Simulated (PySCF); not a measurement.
Ligand exchange on a metal centre used in film growth or etching (Zn N(CH3)2-SH). Isolated molecules, 0 K electronic values unless said otherwise. One relaxed conformer stands for each flexible species; it need not be the lowest.

Computed with PySCF with B3LYP-D3(BJ)/def2-TZVP // PBE-D3(BJ)/def2-SVP. B3LYP has the VWN-RPA correlation part, as in Gaussian. 

| species | coordination number | HOMO–LUMO gap (eV) | mean distance from the central atom to its bonded neighbours (Å) | HOMO (eV) |
|---|---|---|---|---|
| 0 of 2 N(CH3)2 replaced by SH ([Zn(N(CH3)2)2]) | 2 | 4.99 | 1.815 | -5.54 |
| 1 of 2 N(CH3)2 replaced by SH | 2 | 4.81 | 1.997 | -5.76 |
| 2 of 2 N(CH3)2 replaced by SH | 2 | 5.89 | 2.181 | -7.25 |
